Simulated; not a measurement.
The numbers below are computed, except where a source is named.
Question: Pa+, 90 electrons, occupied as [Rn] 5f2 7s2. Level of theory: Dirac Kohn-Sham, PBE, spin-unpolarised, spherical densities, finite nucleus; open shells fill j = l - 1/2 first; Fermi nuclear charge, rms radius 5.6995 fm (a radial shooting solver on a logarithmic mesh with Libxc functionals).

Spin-orbit splittings of the eigenvalues, e(l+1/2) - e(l-1/2), with zeta = 2 splitting/(2l+1) and mean radii in bohr:

shell  occ.  splitting (eV)  zeta (eV)  <r> j=l-1/2  <r> j=l+1/2
2p        6            3625       2417      0.04661      0.05669
3p        6           832.7      555.1       0.1406       0.1588
3d       10           170.0      67.99       0.1370       0.1424
4p        6           215.8      143.9       0.3242       0.3605
4d       10               ?          ?       0.3579       0.3688
4f       14           10.27      2.933       0.3597       0.3651
5p        6           50.18      33.45       0.7118       0.7911
5d       10           7.397      2.959       0.8918       0.9203
5f        2          0.7157     0.2045        1.540        1.588
6p        6           8.234      5.489        1.691        1.920

Estimate the 4d splitting.

Answer: 39.83 eV (zeta = 15.93 eV).

The run behind this needed 0.26 s of wall time on one thread (processor not recorded).
